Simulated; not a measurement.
PBE against PBE0 for C2H4Ga2 (SMILES [GaH2][C]#[C][GaH2]), multiplicity 1. Each level is taken at its own relaxed geometries (where no basis is named, def2-TZVP; DFT functionals carry a dispersion term only where D3 is named).

The structure compared is the lowest at PBE0 among those that both levels reach and that pass the checks made (modes over 15 cm⁻¹, clear bonding, no singlet with degenerate open orbitals and, where defined, T1 under 0.022 for singlets or 0.03 for open shells and <S²> within 0.1 of the pure value). Its geometry at PBE0:

```xyz
8

Ga     2.4555     0.3632     0.4719
C      0.5941     0.0877     0.1142
C     -0.5940    -0.0880    -0.1140
Ga    -2.4555    -0.3632    -0.4718
H      3.3867    -0.8876     0.5350
H      2.9563     1.8260     0.6839
H     -2.9290    -0.3539    -1.9589
H     -3.4140    -0.5843     0.7398
```
Charge 0, spin multiplicity 1.

| quantity | PBE | PBE0 | PBE − PBE0 |
|---|---|---|---|
| mean C–C bond (Å) | 1.235 | 1.223 | +0.013 |
| mean C–Ga bond (Å) | 1.921 | 1.915 | +0.005 |
| mean Ga–H bond (Å) | 1.569 | 1.561 | +0.008 |
| highest mode (cm⁻¹) | 2074 | 2167 | -92 |
| harmonic zero-point energy (kcal/mol) | 21.70 | 22.47 | -0.76 |

The ab initio and DFT runs are restricted. Only some starts were tried; other isomers or loose complexes may lie lower. Modes are matched by rank, not by symmetry. 

PBE0 is itself an approximate functional, so these are differences between two approximations. Differences are taken before rounding.
Bonds are judged by distance (1.2 times the sum of covalent radii, 1.32 for bridging hydrogen, 1.5 where pieces are held stiffly; atoms across a flat four-ring of two O, N, S or halogen bridges, and doubly bridged s-block atoms, are not joined).
